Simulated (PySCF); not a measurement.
# Checking a proposed structure

A compound C$_{6}$H$_{9}$NSi gives the data below (simulated from a calculation) and was assigned the structure `C=C(C#N)[C@@H]1[SiH2][C@@H]1C`.

13C{1H} NMR (computed): δ 150.1 (CH2), 138.8 (CH), 130.3 (C), 22.8 (CH2, 2C), 19.5 (CH).

1H NMR (400 MHz, computed): δ 7.16 (m, 1H), 7.13 (m, 1H), 6.67 (m, 1H), 5.07 (m, 1H), 3.15 (m, 1H), 2.14 (m, 2H), 1.68 (m, 2H).

Computational details: coordinates at the GFN2-xTB level, NMR shieldings at PBE0/pcSseg-1/GIAO, in PySCF (one conformer, equivalent nuclei averaged, relativity neglected, isolated molecule).

Shifts are taken against calculated references (same method and geometry level): 1H and 13C against TMS.

Problem. Compare with the shifts computed for the proposed structure, pairing carbons in order of shift.

Solution. Structure with atom numbers: `[CH2:1]=[C:2]([C:3]#[N:4])[C@@H:5]1[SiH2:6][C@@H:7]1[CH3:8]`. Each H is labelled by its parent atom.

| atom | computed for proposal | given list | difference |
| --- | --- | --- | --- |
| C1 | 136.7 | 150.1 | -13.4 |
| C2 | 132.3 | 138.8 | -6.5 |
| C3 | 125.5 | 130.3 | -4.8 |
| C5 | 25.2 | 22.8 | +2.4 |
| C7 | 15.9 | 22.8 | -6.9 |
| C8 | 14.3 | 19.5 | -5.2 |

The rms difference is 7.4 ppm and the largest -13.4 ppm at C1 (terminal =CH2 carbon). The proposal also would give 6 carbon signals, not 5. The carbon types in order of shift don't match either: CH2, C, C, CH, CH, CH3 for the proposal against CH2, CH, C, CH2, CH2, CH in the data. The proposal doesn't fit.

Problem. Which isomer fits?

Solution. SMILES C=C[Si@H]1C[C@@H](C#N)C1.

Carbon types of the structure: 1 × C, 2 × CH, 3 × CH2, leaving 1 H on heteroatoms. δC 150.1: terminal =CH2 carbon; as expected for a trigonal carbon in a double bond. δC 138.8: alkene CH; an sp2 carbon of a C=C bond. δC 130.3: nitrile carbon; C≡N carbons fall here, among the sp2 signals but without a proton. δH 6.67: hydrogen on an alkene CH; attached to an sp2 carbon and in the plane of the double bond.

Other isomers checked: C[SiH2][C@@H]1C=C[C@@H]1C#N (rms 13.4 ppm); C=C1CN(C2=CC2)[SiH2]1 (rms 25.8 ppm).

The shifts were computed for this structure.

Shifts are as computed. Against solution values, carbons near 30 ppm lie about +3 ppm off and those near 130 ppm about +5 ppm. Of 1211 compounds with measured shifts, 218 miss one by over three times the rms of a fit or turn the order of signals round; such compounds aren't used in these exercises. Multiplicities follow the n + 1 count of equivalent neighbours, as no J values were calculated; m marks all less simple cases, F and P coupling included.

Run times: 4 timed runs behind this (PBE0/pcSseg-1 NMR shielding; inputs of 17 atoms) needed 17 to 51 s of wall time each, on one thread of various AMD EPYC, Arm Neoverse and Intel Xeon processors (where recorded). Some hosts were shared, so the times are rough.
